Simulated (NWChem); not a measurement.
```
                SMILES   formula  geometry optimised at
-  -------------------  --------  ---------------------
A          S[Te][SiH3]   SiH4TeS          PBE0/def2-SVP
B  [Cl][Bi]([Cl])[TeH]  BiHTeCl2          PBE0/def2-SVP
C   [OH][In]([OH])[SH]   InH3SO2          PBE0/def2-SVP
D      C=[CH][InH][Cl]  C2H4ClIn          PBE0/def2-SVP
```

**Question.** Rank by dipole moment, lowest first, as NWChem gives it at SCAN/def2-SVP; def2 core potentials past Kr. Flexible species stand in one conformer each, which need not be the lowest.

**Answer.** C (0.58 D), A (1.31 D), D (3.11 D), B (3.64 D)
